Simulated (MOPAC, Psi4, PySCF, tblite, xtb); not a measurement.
Dimer C3H6O ··· H4O4Si (SMILES CC(C)=O and O[Si](O)(O)O) at R = 3.71 Å between the centres of mass, closest contact 1.88 Å (lowest of the rigid-body minima from ten starts at GFN2-xTB). Geometry in Å and degrees:

```
C
O 1 1.2088
C 1 1.5128 2 121.79
H 3 1.0873 1 110.10 2 -0.57
H 3 1.0929 4 109.80 1 121.52
H 3 1.0930 4 109.74 5 117.12
C 1 1.5128 2 121.80 3 -179.99
H 7 1.0873 1 110.10 2 -0.62
H 7 1.0929 8 109.80 1 121.54
H 7 1.0930 8 109.74 9 117.12
H 2 1.8759 1 113.80 3 57.30
O 11 0.9604 2 160.36 1 19.08
Si 12 1.6354 11 117.23 2 15.68
O 13 1.6354 12 106.41 11 36.87
H 14 0.9604 13 117.25 12 -160.91
O 13 1.6354 14 115.75 15 81.10
H 16 0.9604 13 117.23 14 80.86
O 13 1.6355 14 106.44 15 -36.91
H 18 0.9604 13 117.22 14 160.81
```

Computed with: GFN2-xTB (tblite); SAPT0/jun-cc-pVDZ, frozen core (Psi4); PM7, restricted, heats of formation (MOPAC); PM3, restricted, heats of formation (MOPAC); GFN1-xTB (xtb); RKS-B3LYP/6-31G* = restricted B3LYP/6-31G*, spherical d, no counterpoise correction (PySCF); RKS-B3LYP/3-21G = restricted B3LYP/3-21G, no counterpoise correction run with PySCF 2.14.0; RHF/LANL2DZ = restricted Hartree-Fock/LANL2DZ, with its core potentials past Ne, no counterpoise correction (PySCF); RKS-BP86/6-31G* = restricted BP86/6-31G*, spherical d, no counterpoise correction run with PySCF.

### Question
What interaction energy does each level give?

### Answer

```
method             E_int / kcal/mol
-----------------  ----------------
RKS-B3LYP/3-21G              -12.11
GFN2-xTB                      -7.07
RKS-B3LYP/6-31G*              -6.74
SAPT0/jun-cc-pVDZ             -6.35
GFN1-xTB                      -5.84
RKS-BP86/6-31G*               -5.49
RHF/LANL2DZ                   -5.20
PM7                           -4.97
PM3                            0.87
```
